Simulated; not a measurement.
Results of a calculation; reference values are marked as such.
Kinetic energies: the exact non-interacting value of the Kohn-Sham orbitals and orbital-free approximations, as 100 (|E| - |E exact|)/|E exact|, negative where the magnitude is too small. Species: P14+ 1s1; Sn3+ [Kr] 4d10 5s1; Rf4+ [Rn] 5f14. Level of theory: non-relativistic Kohn-Sham, r2SCAN, spin-polarised, spherical densities, point nucleus; meta-GGA in the generalised Kohn-Sham scheme (a radial shooting solver on a logarithmic mesh with Libxc functionals). Every spin shell is full or empty, so the densities are truly spherical. Functionals are evaluated on that one density, not self-consistently.

functional,P14+,Sn3+,Rf4+
exact (hartree),112.500,6021.27,34333.5
Thomas-Fermi,-8.23,-5.28,-4.22
TF + vW,+91.77,+36.32,+28.19
TF + vW/9,+2.88,-0.66,-0.62
LC94,+2.36,+0.09,+0.05
revAPBEK,+3.09,+0.32,+0.18
Thakkar,+2.55,-0.55,-0.83
Pearson,-2.22,-0.90,-0.75
LKT,+62.78,+19.23,+14.44
PG1,+55.48,+15.12,+11.23

Time and hardware: 3 timed runs behind this needed 0.04 to 0.26 s of wall time each, on one thread (processor not recorded).
